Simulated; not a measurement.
Program: an electronic-structure code.

input.yaml

```yaml
crystal:
  periodic: [false, false, false]
  atoms:
    - { symbol: Ge, position_ang: [-0.017154, -0.028756, -0.021326] }
    - { symbol: O, position_ang: [-0.007404, -0.0817, 1.705123] }
    - { symbol: H, position_ang: [-0.835798, -0.147978, 2.158371] }
    - { symbol: Cl, position_ang: [2.001855, 0.00765, -0.657742] }
    - { symbol: Cl, position_ang: [-1.037225, 1.70885, -0.713102] }
    - { symbol: Cl, position_ang: [-1.011475, -1.739466, -0.812124] }
basis:
  gaussian: { orbitals: def2-SVP }
hamiltonian:
  xc: hf
md:
  timestep: -0.5
  n_steps: 25
  ensemble: nvt_nose_hoover
  temperature: 700.0
  initial_velocities: maxwell_boltzmann
  seed: 10811
```

Command:

```bash
$ dft run input.yaml --threads 2 --pin off --max-ram 3072MiB --backend cpu --events-out ev --progress --plain --runs-dir out
```

What does the program answer?

The program refused the input.

```
Error: invalid value for `md.timestep`: must be finite and > 0; got -0.5 fs
```

Run time: the run behind this (6 atoms in its input) lasted 0.03 s of wall time on 2 threads of Arm Neoverse V2. The host was shared, so the time is rough. The program was a development build.
